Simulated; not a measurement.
Values are calculated unless marked as measured or tabulated.
Problem. Ts, configuration [Rn] 5f14 6d10 7s2 7p5 (a chosen configuration; the ground configuration is not known). Code: a radial shooting solver on a logarithmic mesh with Libxc functionals. Model: scalar-relativistic Kohn-Sham, r2SCAN, spin-polarised, spherical densities, finite nucleus; open shells are filled with parallel spins first (spin-orbit coupling, left out, can overturn this in heavy ions); meta-GGA in the generalised Kohn-Sham scheme; Fermi nuclear charge, rms radius 6.13 fm (estimated from 0.836 A^(1/3) + 0.57 fm). Some entries of the table are withheld. Estimate them.

| orbital | occ. | eigenvalue (hartree) | <r^2> (bohr^2) | r(max) (bohr) |
|---|---|---|---|---|
| 1s up | 1 | -7992.558 | 0.0001192 | 0.004615 |
| 1s down | 1 | -7992.558 | 0.0001192 | 0.004615 |
| 2s up | 1 | -1667.269 | 0.001722 | 0.03126 |
| 2s down | 1 | -1667.268 | 0.001722 | 0.03126 |
| 2p up | 3 | -1208.485 | 0.001900 | 0.02995 |
| 2p down | 3 | -1208.485 | 0.001900 | 0.02995 |
| 3s up | 1 | -452.9774 | 0.01133 | 0.09146 |
| 3s down | 1 | -452.9771 | 0.01133 | 0.09146 |
| 3p up | 3 | -331.1672 | 0.01422 | 0.1017 |
| 3p down | 3 | -331.1670 | 0.01422 | 0.1017 |
| 3d up | 5 | -264.0196 | 0.01229 | 0.08485 |
| 3d down | 5 | -264.0194 | 0.01229 | 0.08485 |
| 4s up | 1 | -133.1581 | 0.05055 | 0.2033 |
| 4s down | 1 | -133.1577 | 0.05055 | 0.2033 |
| 4p up | 3 | -93.78450 | 0.06614 | 0.2316 |
| 4p down | 3 | -93.78412 | 0.06614 | 0.2316 |
| 4d up | 5 | -68.19712 | 0.07165 | 0.2349 |
| 4d down | 5 | -68.19670 | 0.07165 | 0.2349 |
| 4f up | 7 | -45.38918 | 0.06411 | 0.1975 |
| 4f down | 7 | -45.38877 | 0.06411 | 0.1975 |
| 5s up | 1 | -36.51020 | 0.1930 | 0.4040 |
| 5s down | 1 | -36.50905 | 0.1930 | 0.4040 |
| 5p up | 3 | -23.34754 | 0.2645 | 0.4686 |
| 5p down | 3 | -23.34668 | 0.2645 | 0.4686 |
| 5d up | 5 | -13.83518 | 0.3346 | 0.5134 |
| 5d down | 5 | -13.83422 | 0.3346 | 0.5134 |
| 6s up | 1 | -7.66866 | 0.7563 | 0.7852 |
| 6s down | 1 | -7.66611 | 0.7565 | 0.7851 |
| 5f up | 7 | -5.22614 | 0.4509 | 0.5549 |
| 5f down | 7 | -5.22482 | 0.4508 | 0.5548 |
| 6p up | 3 | -3.86865 | 1.177 | 0.9548 |
| 6p down | 3 | -3.86767 | 1.177 | 0.9550 |
| 6d up | 5 | -1.17921 | 2.079 | 1.179 |
| 6d down | 5 | -1.17566 | 2.061 | 1.178 |
| 7s up | 1 | -0.93926 | 3.995 | 1.683 |
| 7s down | 1 | -0.92055 | 3.933 | 1.674 |
| 7p up | 3 | -0.24760 | 9.080 | (1) |
| 7p down | 2 | -0.21907 | 9.350 | (2) |

Solution. 
(1) 7p up r(max) (bohr): 2.371
(2) 7p down r(max) (bohr): 2.371

Time and hardware: the calculation behind this took 0.34 s of wall time on one thread (processor not recorded).
